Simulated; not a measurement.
Values are calculated unless marked as measured or tabulated.
Rb5+, configuration [Ar] 3d10 4s2 4p2. Level of theory: Dirac Kohn-Sham, PBE, spin-unpolarised, spherical densities, finite nucleus; open shells fill j = l - 1/2 first; Fermi nuclear charge, rms radius 4.2036 fm (a radial shooting solver on a logarithmic mesh with Libxc functionals).

Unscreened Slater integrals over Kohn-Sham orbitals (cm^-1). Large and small components are both included. Empty in this configuration: 4p3/2.

integral          value
F0(4p1/2,4p1/2)  135690
F0(4p1/2,4s1/2)  141390
G1(4p1/2,4s1/2)   96785
F0(4p1/2,3d5/2)  173910
G3(4p1/2,3d5/2)   13443
F0(4p1/2,3d3/2)  174060
G1(4p1/2,3d3/2)   14109
F0(4p1/2,4p3/2)  134660
G2(4p1/2,4p3/2)   71751
F0(4s1/2,4s1/2)  148040
F0(4s1/2,3d5/2)  187140
G2(4s1/2,3d5/2)   16898
F0(4s1/2,3d3/2)  187300
G2(4s1/2,3d3/2)   16726
F0(4s1/2,4p3/2)  140180
G1(4s1/2,4p3/2)   95320
F0(3d5/2,3d5/2)  383890
F2(3d5/2,3d5/2)  185950
F4(3d5/2,3d5/2)  117440
F0(3d5/2,3d3/2)  385230
F2(3d5/2,3d3/2)  186500
G2(3d5/2,3d3/2)  186030
G4(3d5/2,3d3/2)  117490
F0(3d5/2,4p3/2)  171600
F2(3d5/2,4p3/2)   40453
G1(3d5/2,4p3/2)   13722
G3(3d5/2,4p3/2)   13019
F0(3d3/2,3d3/2)  386590
F2(3d3/2,3d3/2)  187070
F0(3d3/2,4p3/2)  171740
F2(3d3/2,4p3/2)   40212
G1(3d3/2,4p3/2)   13613
G3(3d3/2,4p3/2)   12911
F0(4p3/2,4p3/2)  133660
F2(4p3/2,4p3/2)   71303

The run behind this took 0.1 s of wall time on one thread (processor not recorded).
